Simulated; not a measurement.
Ga(F)2(vinyl) (C2H3F2Ga), SMILES [F][Ga]([CH]=C)[F].

Coordinates come from a B3LYP-D3(BJ)/def2-SVP optimisation. One conformer was computed; it need not be the lowest.

Two levels are set side by side: PBE/def2-SVPD and PBE0/def2-SVPD. Energy differences of separate SCF runs at the same geometry; the states with an electron removed or added have multiplicity 2 and 2. Differences are taken from unrounded values.

```csv
quantity,PBE0
vertical ionisation energy (eV),11.28
vertical singlet–triplet gap (eV),4.00
```

Question: What does PBE give, and how far is it from PBE0? (An estimate is asked for; the answer gives what the named calculation found.)

Answer: 
```csv
quantity,PBE,PBE minus PBE0
vertical ionisation energy (eV),11.11,-0.17
vertical singlet–triplet gap (eV),4.17,0.17
```
